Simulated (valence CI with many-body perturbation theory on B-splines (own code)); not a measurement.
# Sg75+: electric-dipole lines

Method: relativistic CI+MBPT: three valence electrons over a frozen Dirac-Fock core [Ar] 3d10, a basis of 11 s, 11 p, 10 d, 8 f, 5 g, 2 h functions for each j, with the one-electron correlation potential Σ1, the two-electron term Σ2, the three-electron term Σ3, Breit, model QED; selected CI, second order for the rest, scaled by the run's own slope (own B-spline code, finite nucleus).

The last digits are not significant, and no measured levels were compared; by estimate large intervals hold to a few tenths of a per cent, small ones and those within an open d or f shell to about a per cent.

Lines 151 to 200 of 545 in falling wavelength, among levels below 2736.2 eV, chosen from the strongest by gf and those to the six lowest levels. Wavelengths and rates use the calculated energies. Electric multipoles are in the length gauge with retardation, E1 and E2 with the static RPA response of the core. Weak lines are less certain than strong ones. Lines between different terms over intervals too small for the method are left out, as are lines whose strength nearly cancels. Where a level lies close to another of its J and parity, the split of strength between their lines is uncertain. The highest levels of a list are the least certain.

Levels are named by their leading jj configuration (3d3/2^4 stands for four electrons in 3d with j = 3/2), which in mixed levels can hold well under half, so a name can repeat and another be missing. Letters in brackets count levels of one name in rising energy.

```tsv
λ vac (Å)	Upper	Lower	A (s⁻¹)	log gf	Branch %
30.98	(4s 4d5/2 4f7/2) J=9/2	(4s 4p3/2 4f7/2) J=7/2 [a]	5.06e+11	-0.14	23.6
30.94	(4s 4d5/2 4f5/2) J=5/2 [b]	(4s 4p3/2 4f5/2) J=5/2 [b]	4.21e+11	-0.44	12.7
30.92	(4p1/2 4d3/2 4d5/2) J=5/2 [a]	(4p1/2 4p3/2 4d3/2) J=3/2 [a]	3.36e+11	-0.54	11.1
30.90	(4s 4d5/2 4f7/2) J=9/2	(4s 4p3/2 4f7/2) J=9/2 [a]	8.60e+11	0.09	40.1
30.88	(4s 4d3/2 4d5/2) J=1/2	(4s 4p3/2 4d3/2) J=1/2 [b]	1.27e+12	-0.44	5.2
30.85	(4p1/2 4d3/2 4d5/2) J=7/2 [a]	(4p1/2 4p3/2 4d3/2) J=5/2 [a]	4.18e+11	-0.32	16.1
30.85	(4s 4p1/2 4d5/2) J=3/2	(4s 4p1/2 4p3/2) J=1/2	1.24e+12	-0.15	49.1
30.83	(4s 4d5/2 4f7/2) J=13/2	(4s 4p3/2 4f7/2) J=11/2	1.53e+12	0.48	100.0
30.81	(4s 4p3/2 4d5/2) J=7/2 [a]	(4s 4p1/2 4f5/2) J=5/2 [b]	1.87e+11	-0.67	5.3
30.80	(4s 4p1/2 4d5/2) J=5/2 [b]	(4s 4p1/2 4p3/2) J=3/2 [b]	1.22e+12	0.02	76.0
30.72	(4s 4d5/2 4f5/2) J=1/2 [b]	(4s 4p3/2 4f5/2) J=3/2 [b]	1.79e+12	-0.29	45.5
30.68	(4s 4d5/2 4f5/2) J=3/2 [b]	(4s 4p3/2 4f5/2) J=5/2 [b]	6.13e+11	-0.46	18.3
30.66	(4s 4d5/2^2) J=3/2	(4s 4p3/2 4d5/2) J=1/2	9.97e+11	-0.25	23.7
30.64	(4s 4d3/2 4d5/2) J=5/2 [a]	(4s 4p3/2 4d3/2) J=5/2 [a]	5.29e+11	-0.35	4.6
30.64	(4s 4d5/2 4f5/2) J=9/2 [a]	(4s 4p3/2 4f5/2) J=7/2 [a]	1.76e+12	0.39	60.5
30.63	(4s 4d5/2 4f7/2) J=3/2	(4s 4p3/2 4f7/2) J=3/2	1.22e+12	-0.16	47.0
30.62	(4s 4d3/2 4f5/2) J=5/2 [a]	(4s 4d3/2^2) J=5/2	2.66e+11	-0.65	1.4
30.62	(4s 4d5/2 4f7/2) J=7/2 [a]	(4s 4p3/2 4f7/2) J=5/2 [a]	7.18e+11	-0.09	31.8
30.62	(4s 4p1/2 4d5/2) J=3/2	(4s 4p1/2 4p3/2) J=3/2 [b]	3.64e+11	-0.69	14.4
30.61	(4p1/2 4d3/2 4d5/2) J=5/2 [a]	(4p1/2 4p3/2 4d3/2) J=5/2 [a]	6.94e+11	-0.23	22.9
30.58	(4s 4d3/2 4d5/2) J=3/2 [b]	(4s 4p3/2 4d3/2) J=3/2 [b]	1.05e+12	-0.23	5.2
30.58	(4s 4d5/2^2) J=9/2	(4s 4p3/2 4d5/2) J=7/2 [a]	1.83e+12	0.41	45.3
30.58	(4s 4d5/2^2) J=1/2	(4s 4p3/2 4d5/2) J=3/2 [b]	1.97e+12	-0.26	50.6
30.56	(4p1/2 4p3/2 4d5/2) J=5/2 [a]	(4p1/2^2 4f5/2) J=5/2	3.34e+11	-0.55	2.8
30.54	(4p1/2 4d3/2 4d5/2) J=3/2 [a]	(4p1/2 4p3/2 4d3/2) J=3/2 [a]	8.97e+11	-0.30	38.4
30.54	(4p1/2 4p3/2 4f5/2) J=3/2 [b]	(4p1/2 4p3/2 4d3/2) J=3/2 [b]	7.16e+11	-0.40	4.6
30.49	(4s 4d5/2 4f5/2) J=7/2 [a]	(4s 4p3/2 4f5/2) J=5/2 [a]	1.68e+12	0.27	53.4
30.45	(4s 4d5/2 4f7/2) J=9/2	(4s 4p3/2 4f5/2) J=7/2 [b]	1.72e+11	-0.62	8.0
30.45	(4p1/2^2 4d5/2) J=5/2	(4p1/2^2 4p3/2) J=3/2	1.35e+12	0.05	82.1
30.44	(4p1/2 4d5/2^2) J=1/2	(4p1/2 4p3/2 4d5/2) J=1/2	8.72e+11	-0.62	26.7
30.44	(4s 4d5/2 4f5/2) J=9/2 [a]	(4s 4d3/2 4d5/2) J=7/2 [b]	3.02e+11	-0.38	10.4
30.42	(4p1/2 4p3/2 4d5/2) J=3/2 [b]	(4p1/2 4p3/2^2) J=1/2	1.38e+12	-0.12	10.8
30.42	(4p1/2 4d5/2^2) J=1/2	(4p1/2 4p3/2 4d5/2) J=3/2 [b]	2.19e+12	-0.22	67.0
30.40	(4p1/2 4p3/2 4d5/2) J=1/2	(4p1/2 4p3/2^2) J=1/2	1.73e+12	-0.32	17.0
30.35	(4p1/2 4d3/2 4d5/2) J=1/2	(4p1/2 4p3/2 4d3/2) J=1/2 [a]	1.33e+12	-0.43	69.9
30.34	(4s 4d5/2 4f7/2) J=5/2	(4s 4p3/2 4f7/2) J=5/2 [a]	6.62e+11	-0.26	26.9
30.33	(4p1/2 4d3/2 4d5/2) J=3/2 [b]	(4p1/2 4p3/2 4d3/2) J=1/2 [b]	1.31e+12	-0.14	6.0
30.32	(4s 4p1/2 4f5/2) J=5/2 [b]	(4s 4p1/2 4d3/2) J=3/2 [b]	7.26e+11	-0.22	42.7
30.32	(4s 4p3/2 4d5/2) J=1/2	(4s 4p3/2^2) J=1/2	1.85e+12	-0.29	68.6
30.26	(4s 4p3/2 4d5/2) J=5/2 [a]	(4s 4p3/2^2) J=5/2	1.04e+12	-0.07	23.5
30.26	(4s 4d5/2 4f5/2) J=5/2 [a]	(4s 4p3/2 4f5/2) J=3/2 [a]	1.03e+12	-0.07	32.4
30.18	(4s 4d5/2 4f5/2) J=5/2 [b]	(4s 4d3/2 4d5/2) J=3/2 [b]	3.95e+11	-0.49	11.9
30.16	(4s 4d5/2^2) J=5/2	(4s 4p3/2 4d5/2) J=3/2 [a]	4.68e+11	-0.42	11.7
30.16	(4s 4p1/2 4f5/2) J=3/2	(4s 4p1/2 4d3/2) J=1/2	8.09e+11	-0.36	29.3
30.15	(4p1/2 4p3/2 4d5/2) J=7/2 [b]	(4p1/2 4p3/2^2) J=5/2	1.52e+12	0.22	13.9
30.13	(4s 4p1/2 4d5/2) J=7/2	(4s 4p1/2 4p3/2) J=5/2	1.41e+12	0.18	96.4
30.13	(4p1/2 4p3/2 4f5/2) J=5/2 [b]	(4p1/2 4p3/2 4d3/2) J=3/2 [b]	1.75e+12	0.16	10.5
30.12	(4s 4d5/2 4f5/2) J=3/2 [a]	(4s 4p3/2 4f5/2) J=1/2	5.64e+11	-0.51	17.3
30.11	(4p1/2 4p3/2 4f5/2) J=1/2	(4p1/2 4p3/2 4d3/2) J=1/2 [b]	8.39e+11	-0.64	8.3
30.11	(4s 4d5/2^2) J=1/2	(4s 4p3/2 4d5/2) J=1/2	1.06e+12	-0.54	27.1
```

Timing: the calculation behind this needed 2.1 min of wall time on one thread of Intel Xeon Platinum 8259CL (Skylake/Cascade Lake). The host was shared with other jobs.
